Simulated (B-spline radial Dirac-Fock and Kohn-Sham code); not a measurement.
Internal conversion coefficients of Rf at 127 keV

Z = 104 (rutherfordium), transition energy 127 keV. Calculated with a B-spline atomic structure program, using a Dirac-Hartree-Slater potential of the neutral atom with a Latter tail (no hole, which puts coefficients of high multipoles low close above an edge), finite nucleus with surface currents. The K shell is not open to conversion at this energy. Subshells that would emit electrons below 1 keV are left out.

```tsv
subshell	electron energy (keV)	E2	E4	M2	M3	M5
L1	95.96	0.482	66.1	45.3	267	8480
L2	96.84	5.93	1180	5.72	40.2	1780
L3	104.09	2.86	419	10.3	416	71100
M1	118.84	0.160	30.3	12.8	92.6	4740
M2	119.26	1.68	449	1.82	15.0	945
M3	120.99	0.867	144	3.20	143	33300
M4	121.66	0.0154	63.2	0.0657	2.60	974
M5	121.99	0.00574	50.7	0.00224	1.82	5830
total		13.1	2710	86.3	1080	147000
```

Q: For a pure M5 transition, what fraction of decays emits a photon?

A: 1/(1 + α) = 6.79e-06 with the total α = 147000; the total includes the outer subshells that are not listed.
